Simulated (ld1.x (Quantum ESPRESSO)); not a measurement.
# Pseudopotential generation for Pm: ultrasoft, PBE, scalar-relativistic.

ld1.x (Quantum ESPRESSO) 7.5 was run on this input:

```
&input
   title='Pm', zed=61., rel=1, dft='PBE', iswitch=3,
   config='[Xe] 4f4 5d1.5 6s1.5 6p0',
   nld=3, rlderiv=3.30, eminld=-5.0, emaxld=5.0, deld=0.02
 /
 &inputp
   pseudotype=3, tm=.true., lloc=-1, rcloc=2.05,
   nlcc=.false.,
   which_augfun='PSQ', rmatch_augfun_nc=.true.,
   file_pseudopw='Pm.UPF', file_wfcaegen='ae.wfc', file_wfcncgen='nc.wfc', file_beta='beta', file_chi='chi', file_wfcusgen='us.wfc'
 /
6
5S  1  0   2.00   0.00  2.40  2.80  0.0
6S  2  0   1.50   0.00  2.40  2.80  0.0
5P  2  1   6.00   0.00  2.65  3.05  0.0
6P  3  1   0.00   0.00  2.65  3.05  0.0
5D  3  2   1.50   0.00  2.25  2.65  0.0
5D  3  2   0.00   0.75  2.25  2.65  0.0
 &test
   configts(1)='5s2 5p6 5d1.5 6s1.5 6p0'
 /
```

Command:

```bash
ld1.x < Pm.in > Pm.out
```

Resulting log (shortened: banner, matrices, multipoles, cross overlaps and the repeated all-electron block are left out):

```
Program LD1 v.7.5
     --------------------------- All-electron run ----------------------------

     Pm
     scalar relativistic calculation

     atomic number is 61.00
     dft =PBE   lsd =0 sic =0 latt =0  beta=0.20 tr2=1.0E-14
     Exchange-correlation= PBE
                           (   1   4   3   4   0   0   0)
     mesh =1259 r(mesh) = 100.89962 a.u. xmin = -7.00 dx = 0.01250
     1 Ry =  13.60569312 eV, c = 137.03599908

     n l     nl                  e(Ry)          e(Ha)          e(eV)
     1 0     1S 1( 2.00)     -3309.6273     -1654.8136    -45029.7728
     2 0     2S 1( 2.00)      -538.4610      -269.2305     -7326.1353
     2 1     2P 1( 6.00)      -480.8723      -240.4361     -6542.6005
     3 0     3S 1( 2.00)      -117.8168       -58.9084     -1602.9792
     3 1     3P 1( 6.00)       -99.7375       -49.8688     -1356.9983
     4 0     4S 1( 2.00)       -23.7828       -11.8914      -323.5821
     4 1     4P 1( 6.00)       -17.8395        -8.9197      -242.7186
     3 2     3D 1(10.00)       -74.9655       -37.4828     -1019.9579
     5 0     5S 1( 2.00)        -3.2621        -1.6311       -44.3836
     5 1     5P 1( 6.00)        -1.8064        -0.9032       -24.5773
     4 2     4D 1(10.00)        -9.4431        -4.7215      -128.4796
     4 3     4F 1( 4.00)        -0.4892        -0.2446        -6.6565
     5 2     5D 1( 1.50)        -0.1730        -0.0865        -2.3538
     6 0     6S 1( 1.50)        -0.2688        -0.1344        -3.6569
     6 1     6P 1( 0.00)        -0.0881        -0.0441        -1.1993

     final scf error:  7.7E-15 reached in  30 iterations

     Etot =  -20040.916192 Ry,  -10020.458096 Ha, -272670.555610 eV

     Ekin =   21377.299601 Ry,   10688.649801 Ha,  290852.978170 eV
     Encl =  -48708.333513 Ry,  -24354.166757 Ha, -662710.638316 eV
     Eh   =    7746.776239 Ry,    3873.388119 Ha,  105400.260196 eV
     Exc  =    -456.658518 Ry,    -228.329259 Ha,   -6213.155661 eV

     normalization and overlap integrals

     s(1S/1S) =  1.000000  <r> =   0.0232  <r2> =    0.0007  r(max) =   0.0148
     s(2S/2S) =  1.000000  <r> =   0.0990  <r2> =    0.0116  r(max) =   0.0843
     s(2P/2P) =  1.000000  <r> =   0.0871  <r2> =    0.0093  r(max) =   0.0673
     s(3S/3S) =  1.000000  <r> =   0.2605  <r2> =    0.0775  r(max) =   0.2379
     s(3P/3P) =  1.000000  <r> =   0.2588  <r2> =    0.0776  r(max) =   0.2350
     s(4S/4S) =  1.000000  <r> =   0.5920  <r2> =    0.3953  r(max) =   0.5497
     s(4P/4P) =  1.000000  <r> =   0.6263  <r2> =    0.4459  r(max) =   0.5779
     s(3D/3D) =  1.000000  <r> =   0.2363  <r2> =    0.0657  r(max) =   0.1924
     s(5S/5S) =  1.000000  <r> =   1.4188  <r2> =    2.2633  r(max) =   1.2701
     s(5P/5P) =  1.000000  <r> =   1.6555  <r2> =    3.1132  r(max) =   1.4393
     s(4D/4D) =  1.000000  <r> =   0.6847  <r2> =    0.5436  r(max) =   0.6000
     s(4F/4F) =  1.000000  <r> =   0.9632  <r2> =    1.2292  r(max) =   0.6229
     s(5D/5D) =  1.000000  <r> =   2.9863  <r2> =   11.0548  r(max) =   2.0681
     s(6S/6S) =  1.000000  <r> =   4.2444  <r2> =   20.4959  r(max) =   3.5845
     s(6P/6P) =  1.000000  <r> =   5.9971  <r2> =   41.5371  r(max) =   4.8386

     ------------------------ End of All-electron run ------------------------

     --------------------- Generating US pseudopotential ---------------------

      Generating local potential from pseudized AE potential:
      Matching radius rcloc =   2.0500

      Local pseudo, rcloc= 2.042 Estimated cut-off energy=     6.02 Ry
      Wfc-us  5S rcutus= 2.827  Estimated cut-off energy=     7.29 Ry
      Wfc-us  6S rcutus= 2.827  Estimated cut-off energy=    14.84 Ry
      Wfc-us  5P rcutus= 3.047  Estimated cut-off energy=     9.46 Ry
      Wfc-us  6P rcutus= 3.047  Estimated cut-off energy=    17.71 Ry
      Wfc-us  5D rcutus= 2.622  Estimated cut-off energy=    16.46 Ry
      Wfc-us  5D rcutus= 2.622  Estimated cut-off energy=    20.85 Ry

     Q pseudized with Bessel functions
     Expected ecutrho=      78.6893 due to l1=  2   l2=  2

     ------------------- End of pseudopotential generation -------------------

     Computing logarithmic derivative in   3.30487
     Computing logarithmic derivative in   3.30487
     Computing the partial wave expansion
     R is outside the sphere for l=    0 j= 0.00
     R is outside the sphere for l=    0 j= 0.00
     R is outside the sphere for l=    1 j= 0.00
     R is outside the sphere for l=    1 j= 0.00
     R is outside the sphere for l=    2 j= 0.00
     R is outside the sphere for l=    2 j= 0.00

     ---------------------- Testing the pseudopotential ----------------------

     Pm
     scalar relativistic calculation

     atomic number is 61.00   valence charge is 11.00
     dft =PBE   lsd =0 sic =0 latt =0  beta=0.20 tr2=1.0E-14
     mesh =1259 r(mesh) = 100.89962 xmin = -7.00 dx = 0.01250

     n l     nl             e AE (Ry)        e PS (Ry)    De AE-PS (Ry)
     1 0     5S   1( 2.00)       -3.26214       -3.26212       -0.00001
     2 1     5P   1( 6.00)       -1.80640       -1.80639       -0.00001
     3 2     5D   1( 1.50)       -0.17300       -0.17299       -0.00000
     2 0     6S   1( 1.50)       -0.26878       -0.26878       -0.00000
     3 1     6P   1( 0.00)       -0.08814       -0.08814       -0.00000

     eps = 8.3E-15  iter =  5

     Etot =  -20040.916192 Ry,  -10020.458096 Ha, -272670.555610 eV
     Etotps =   -70.974196 Ry,     -35.487098 Ha,    -965.653130 eV

     Ekin =      13.336417 Ry,       6.668209 Ha,     181.451203 eV
     Encl =    -147.216710 Ry,     -73.608355 Ha,   -2002.985384 eV
     Ehrt =      55.628095 Ry,      27.814048 Ha,     756.858794 eV
     Ecxc =      -8.949095 Ry,      -4.474548 Ha,    -121.758645 eV
     Epseu=      16.227097 Ry,       8.113548 Ha,     220.780902 eV

     ---------------------- End of pseudopotential test ----------------------
```

The ghost test of this file was not conclusive. Its overlap operator is not positive definite in a basis up to 400 Ry (lowest eigenvalue p -0.35), so the file is unfit for use: the generalised eigenproblem breaks down once the basis is large enough, and its test numbers describe a broken file.

Generation and configuration tests took about 2.5 s on one core of a shared server CPU.
